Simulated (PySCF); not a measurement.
**Correlation energy of Se (selenium, neutral)**

[Ar] 3d10 4s2 4p3 4d1, high-spin 5D determinant (an excited configuration). All numbers are calculated (PySCF 2.14, scalar relativity through the core potential, in aug-cc-pwCVTZ-PP with ECP10MDF). Frozen: 3s2 3p6 3d10; 6 electrons correlated.

```csv
level,correlation energy (mhartree)
CCSD,-101.04
(T),-3.17
CCSD(T),-104.21
```

Diagnostics: T1 = 0.0045, D1 = 0.0087, largest double amplitude 0.040.

The outer electron is Rydberg-like, and this basis confines it to a smaller radius and binds it less than a complete one would.

Cost of the coupled-cluster step: of the order of 30 core-seconds, for 6 correlated electrons.
